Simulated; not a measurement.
CH₂Cl, charge +1, singlet, geometry from GFN2-xTB (a state made from the parent by changing its charge). Base run: SVWN5/STO-3G run with an electronic-structure code.

The input:
Input:
```yaml
crystal:
  periodic: [false, false, false]
  atoms:
    - {symbol: C, position_ang: [-1.02179729, 0.00441857, -0.05802083]}
    - {symbol: Cl, position_ang: [0.54796997, -0.00236959, 0.03111544]}
    - {symbol: H, position_ang: [-1.58802518, 0.94412265, -0.09525762]}
    - {symbol: H, position_ang: [-1.59668052, -0.93035099, -0.08557986]}
basis:
  gaussian:
    orbitals: STO-3G
hamiltonian:
  xc: {name: SVWN5}
total_charge: 1
```

Variants of this job, named by their change:

```json
[
 {"change": "base", "E (Eh)": "-491.72479"},
 {"change": "functional = PBE0-DH", "E (Eh)": "-493.42256"},
 {"change": "functional = blyp", "E (Eh)": "-493.55487"},
 {"change": "functional = pbe; dispersion = d3bjatm", "E (Eh)": "-493.37339"},
 {"change": "functional = B97M-V", "E (Eh)": "-493.58862"},
 {"change": "functional = B2PLYP", "E (Eh)": "-493.40402"},
 {"change": "functional = b3lyp5", "E (Eh)": "-493.52878"},
 {"change": "functional = b3lyp", "E (Eh)": "-493.62002"},
 {"change": "functional = r2scan", "E (Eh)": "-493.59621"},
 {"change": "functional = pbe0", "E (Eh)": "-493.44658"},
 {"change": "functional = BHLYP", "E (Eh)": "-493.61968"},
 {"change": "functional = cam_b3lyp", "E (Eh)": "-493.58353"},
 {"change": "functional = wB97M-V", "E (Eh)": "-493.66860"}
]
```

Absolute energies of different levels of theory aren't comparable as measures of quality.
